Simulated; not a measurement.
Coupled-cluster diagnostics for Cd₂O₂.

Geometry of the singlet (PBE-D4/def2-TZVP):

```xyz
4

Cd   -0.835   -1.518   -0.568
Cd    0.038   -0.048    1.822
O     0.201    0.449   -1.170
O     0.597    1.117   -0.084
```

In the def2 sets Cd takes a core potential; there is no spin–orbit coupling. Correlated methods freeze 2 core orbitals; core or outer-core shells of Cd are correlated, in sets that lack core-valence functions. The structure holds 1 bond(s) between oxygen atoms. The geometry of the singlet was relaxed on an unsound state (an occupied level 0.14 eV above an empty one). At PBE0-D4/def2-TZVP a triplet of charge 0 lies 0.98 eV below the restricted singlet, each at its own geometry. Another isomer (singlet) lies 0.06 eV lower at r2SCAN-D4/def2-TZVP.

Task: Estimate the CCSD(T) correlation energy, the shares of MP2 and (T), T1 and the reference's ⟨S²⟩ for: charge 0, singlet, own geometry in def2-TZVP; and the rough time on 4 threads of Arm Neoverse V1 on a shared host.

Result: 
| state | basis | correlation (eV) | MP2 share (%) | (T) share (%) | T1 | ⟨S²⟩ (pure) | wall time | remarks |
| --- | --- | --- | --- | --- | --- | --- | --- | --- |
| charge 0, singlet, own geometry | def2-TZVP | -41.317 | 101.6 | 3.7 | 0.024 | 0.00 (0.00) | 92 s | flagged by the program, large T1 (0.024), restricted SCF unstable |
Customary marks for T1 are 0.02 (closed shells), 0.045 (open shells) and about 0.05 (3d metals). T1 exceeds 0.02 in 1 of 1 rows and 0.045 in 0; the higher it lies, the less the single-reference result can be trusted.
